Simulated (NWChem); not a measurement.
System: BH2OCl3; SMILES of its parts ClB(Cl)Cl.O

```xyz
7

B      0.0404    -0.0664     0.0000
Cl    -0.8414     0.3884    -1.5315
Cl     1.7982     0.2770     0.0000
Cl    -0.8414     0.3884     1.5315
O     -0.1098    -1.7159     0.0000
H     -0.6431    -1.9271     0.7870
H     -0.6431    -1.9271    -0.7870
```
Atoms are numbered in this order, from 1.

All runs: NWChem. Structure relaxed at the PBE0/def2-SVP level. Level M06-L/def2-SVP: energy and gradient on several grids; changes count from the extra-fine grid, which is no exact limit either.

```json
[
 {"grid": "xcoarse", "size of the energy change (μHa)": "3000", "largest change of a gradient component (μHa/bohr)": "2000", "time, medium = 1 (rough)": "about 1"},
 {"grid": "coarse", "size of the energy change (μHa)": "10", "largest change of a gradient component (μHa/bohr)": "200", "time, medium = 1 (rough)": "about 1"},
 {"grid": "medium", "size of the energy change (μHa)": "60", "largest change of a gradient component (μHa/bohr)": "100", "time, medium = 1 (rough)": "about 1"},
 {"grid": "fine", "size of the energy change (μHa)": "< 10", "largest change of a gradient component (μHa/bohr)": "30", "time, medium = 1 (rough)": "about 1"},
 {"grid": "xfine", "size of the energy change (μHa)": "< 10", "largest change of a gradient component (μHa/bohr)": "< 30", "time, medium = 1 (rough)": "2"}
]
```
